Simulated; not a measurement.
Ra VI, 83 electrons, occupied as [Hg] 6p3 (the NIST ground configuration).

All-electron calculation, Dirac Kohn-Sham, PBE, spin-unpolarised, spherical densities, finite nucleus; open shells fill j = l - 1/2 first; Fermi nuclear charge, rms radius 5.7211 fm. Program: a radial shooting solver on a logarithmic mesh with Libxc functionals.

Energy parts (eV):
part                       energy
total                  -681194.95
kinetic                 815113.03
electron-nucleus      -1737221.87
Hartree                 252885.12
exchange-correlation    -11971.23

Orbitals (lengths in bohr, moments of r in powers of bohr; r(90%) holds 90 % of the orbital's charge):
[
 {"orbital": "1s1/2", "occ.": "2", "eigenvalue (eV)": "-103951.3", "r(90%)": "0.0269", "<1/r>": "113.4", "<r^4>": "2.478e-07", "<r>": "0.01457", "small-component weight": "1.15e-01"},
 {"orbital": "2s1/2", "occ.": "2", "eigenvalue (eV)": "-19127.41", "r(90%)": "0.0954", "<1/r>": "28.42", "<r^4>": "0.00003437", "<r>": "0.06046", "small-component weight": "2.68e-02"},
 {"orbital": "2p1/2", "occ.": "2", "eigenvalue (eV)": "-18432.62", "r(90%)": "0.0829", "<1/r>": "28.39", "<r^4>": "0.00001988", "<r>": "0.04921", "small-component weight": "2.70e-02"},
 {"orbital": "2p3/2", "occ.": "4", "eigenvalue (eV)": "-15357.62", "r(90%)": "0.0957", "<1/r>": "21.65", "<r^4>": "0.00003509", "<r>": "0.05890", "small-component weight": "2.32e-02"},
 {"orbital": "3s1/2", "occ.": "2", "eigenvalue (eV)": "-4781.894", "r(90%)": "0.232", "<1/r>": "10.38", "<r^4>": "0.001227", "<r>": "0.1572", "small-component weight": "9.14e-03"},
 {"orbital": "3p1/2", "occ.": "2", "eigenvalue (eV)": "-4463.353", "r(90%)": "0.224", "<1/r>": "10.30", "<r^4>": "0.001048", "<r>": "0.1480", "small-component weight": "9.10e-03"},
 {"orbital": "3p3/2", "occ.": "4", "eigenvalue (eV)": "-3763.411", "r(90%)": "0.248", "<1/r>": "8.524", "<r^4>": "0.001588", "<r>": "0.1655", "small-component weight": "8.00e-03"},
 {"orbital": "3d3/2", "occ.": "4", "eigenvalue (eV)": "-3245.541", "r(90%)": "0.223", "<1/r>": "8.426", "<r^4>": "0.001019", "<r>": "0.1431", "small-component weight": "7.89e-03"},
 {"orbital": "3d5/2", "occ.": "6", "eigenvalue (eV)": "-3100.367", "r(90%)": "0.229", "<1/r>": "8.052", "<r^4>": "0.001150", "<r>": "0.1484", "small-component weight": "7.60e-03"},
 {"orbital": "4s1/2", "occ.": "2", "eigenvalue (eV)": "-1210.992", "r(90%)": "0.493", "<1/r>": "4.439", "<r^4>": "0.02562", "<r>": "0.3438", "small-component weight": "3.25e-03"},
 {"orbital": "4p1/2", "occ.": "2", "eigenvalue (eV)": "-1068.909", "r(90%)": "0.497", "<1/r>": "4.331", "<r^4>": "0.02640", "<r>": "0.3429", "small-component weight": "3.16e-03"},
 {"orbital": "4p3/2", "occ.": "4", "eigenvalue (eV)": "-890.7050", "r(90%)": "0.547", "<1/r>": "3.720", "<r^4>": "0.03880", "<r>": "0.3785", "small-component weight": "2.73e-03"},
 {"orbital": "4d3/2", "occ.": "4", "eigenvalue (eV)": "-660.6544", "r(90%)": "0.561", "<1/r>": "3.534", "<r^4>": "0.04213", "<r>": "0.3778", "small-component weight": "2.52e-03"},
 {"orbital": "4d5/2", "occ.": "6", "eigenvalue (eV)": "-627.5403", "r(90%)": "0.576", "<1/r>": "3.403", "<r^4>": "0.04701", "<r>": "0.3888", "small-component weight": "2.42e-03"},
 {"orbital": "4f5/2", "occ.": "6", "eigenvalue (eV)": "-326.4420", "r(90%)": "0.601", "<1/r>": "3.113", "<r^4>": "0.05604", "<r>": "0.3849", "small-component weight": "2.07e-03"},
 {"orbital": "4f7/2", "occ.": "8", "eigenvalue (eV)": "-318.2060", "r(90%)": "0.610", "<1/r>": "3.063", "<r^4>": "0.05921", "<r>": "0.3905", "small-component weight": "2.03e-03"},
 {"orbital": "5s1/2", "occ.": "2", "eigenvalue (eV)": "-291.1922", "r(90%)": "1.04", "<1/r>": "1.928", "<r^4>": "0.5067", "<r>": "0.7321", "small-component weight": "9.84e-04"},
 {"orbital": "5p1/2", "occ.": "2", "eigenvalue (eV)": "-238.2362", "r(90%)": "1.10", "<1/r>": "1.815", "<r^4>": "0.6292", "<r>": "0.7673", "small-component weight": "8.95e-04"},
 {"orbital": "5p3/2", "occ.": "4", "eigenvalue (eV)": "-199.0447", "r(90%)": "1.21", "<1/r>": "1.592", "<r^4>": "0.9372", "<r>": "0.8477", "small-component weight": "7.55e-04"},
 {"orbital": "5d3/2", "occ.": "4", "eigenvalue (eV)": "-121.7893", "r(90%)": "1.42", "<1/r>": "1.360", "<r^4>": "1.760", "<r>": "0.9720", "small-component weight": "5.73e-04"},
 {"orbital": "5d5/2", "occ.": "6", "eigenvalue (eV)": "-116.1632", "r(90%)": "1.46", "<1/r>": "1.313", "<r^4>": "1.983", "<r>": "1.001", "small-component weight": "5.44e-04"},
 {"orbital": "6s1/2", "occ.": "2", "eigenvalue (eV)": "-81.3594", "r(90%)": "2.26", "<1/r>": "0.8235", "<r^4>": "11.43", "<r>": "1.603", "small-component weight": "2.43e-04"},
 {"orbital": "6p1/2", "occ.": "2", "eigenvalue (eV)": "-65.9979", "r(90%)": "2.51", "<1/r>": "0.7396", "<r^4>": "17.17", "<r>": "1.768", "small-component weight": "2.01e-04"},
 {"orbital": "6p3/2", "occ.": "1", "eigenvalue (eV)": "-58.8231", "r(90%)": "2.75", "<1/r>": "0.6634", "<r^4>": "24.74", "<r>": "1.942", "small-component weight": "1.70e-04"}
]

The highest occupied level is 6p3/2 at -58.823 eV. Summed over all electrons, <r^2> = 39.65 bohr^2, which gives a Langevin (diamagnetic) susceptibility term of -31.4 x 10^-6 cm^3/mol.

Cost: the run behind this took 0.18 s on one thread (processor not recorded).
